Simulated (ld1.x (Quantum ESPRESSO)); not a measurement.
## nickel TM: all-electron and pseudo phase curves

* Element: Ni (Z = 28)
* Generator: ld1.x (Quantum ESPRESSO) 7.5
* Type: norm-conserving Troullier–Martins (Kleinman–Bylander form)
* Functional: PBE
* Relativity: scalar-relativistic
* Frozen core: [Ne]
* Valence charge: 18
* Reference configuration: 3s2 3p6 3d8 4s1 4p1
* Partial waves: 3p (bound): rc 1.10 bohr; 3d (bound): rc 1.20 bohr; 3s (bound): rc 1.00 bohr
* Local potential: the s channel
* Core correction: Bessel-smoothed model core inside 0.50 bohr

Occupied shells without a wave of their own: 4p, 4s. They enter only through the test configuration that unscreens the potential, and ld1.x also counts them in the model core charge.

The phase is arctan(r·u′/u) with u = r·R(r), unwrapped; energies in Ry, scanned from -10 to 5 Ry. A pole is an energy at which the radial function vanishes at the test radius. The pseudo phase is shifted by a multiple of π to meet the all-electron one at the reference energy, and phase errors are pseudo minus all-electron; the curves can meet again beyond the range given. Levels narrower than the energy grid can be missing from the lists of poles.

Task: For each channel, where are the poles, and over which energies does the pseudopotential scatter like the atom?

Result:

```csv
channel,radius (bohr),reference energy (Ry),"poles, all-electron","poles, pseudo",unbroken range about the reference energy with phases within 0.05 rad,phase error 1 Ry above the reference energy (rad)
s,1.30,-8.31,-7.18,-7.19,below 0.5,-0.001
p,1.30,-5.39,-4.00,-4.01,below 3.4,-0.001
d,1.30,-0.79,1.05,1.06,the whole range,+0.001
```

The potential misses its own reference levels by up to 0.4 eV. ld1.x takes every shell without a wave as core, so the model core holds the 4p, 4s electrons as well and exchange and correlation see them twice. This cancels in the reference configuration, but the file is broken for other ones, and its errors say nothing about a proper core correction.

Phases in the d channel:

```tsv
E (Ry)	all-electron	pseudo
-10.00	1.322	1.321
-9.76	1.318	1.318
-9.52	1.315	1.315
-9.28	1.311	1.311
-9.04	1.307	1.307
-8.80	1.303	1.303
-8.56	1.299	1.299
-8.32	1.294	1.294
-8.08	1.289	1.289
-7.84	1.284	1.284
-7.60	1.279	1.279
-7.36	1.273	1.273
-7.12	1.267	1.267
-6.88	1.261	1.261
-6.64	1.254	1.254
-6.40	1.246	1.246
-6.16	1.238	1.238
-5.92	1.230	1.230
-5.68	1.220	1.220
-5.44	1.209	1.210
-5.20	1.198	1.198
-4.96	1.185	1.185
-4.72	1.171	1.171
-4.48	1.155	1.155
-4.24	1.136	1.137
-4.00	1.115	1.115
-3.76	1.091	1.091
-3.52	1.062	1.062
-3.28	1.027	1.027
-3.04	0.984	0.985
-2.80	0.931	0.931
-2.56	0.862	0.863
-2.32	0.772	0.772
-2.08	0.647	0.648
-1.84	0.473	0.474
-1.60	0.228	0.229
-1.36	-0.092	-0.092
-1.12	-0.445	-0.445
-0.88	-0.756	-0.757
-0.64	-0.991	-0.991
-0.40	-1.159	-1.158
-0.16	-1.278	-1.278
0.08	-1.367	-1.367
0.32	-1.435	-1.434
0.56	-1.489	-1.488
0.80	-1.532	-1.531
1.04	-1.569	-1.568
1.28	-1.600	-1.599
1.52	-1.628	-1.626
1.76	-1.652	-1.650
2.00	-1.675	-1.672
2.24	-1.695	-1.692
2.48	-1.714	-1.711
2.72	-1.732	-1.729
2.96	-1.750	-1.746
3.20	-1.767	-1.763
3.44	-1.784	-1.779
3.68	-1.801	-1.795
3.92	-1.818	-1.811
4.16	-1.835	-1.828
4.40	-1.853	-1.844
4.64	-1.871	-1.861
4.88	-1.890	-1.879
```

The run behind this took 1.7 s (wall time) on one thread (processor not recorded).
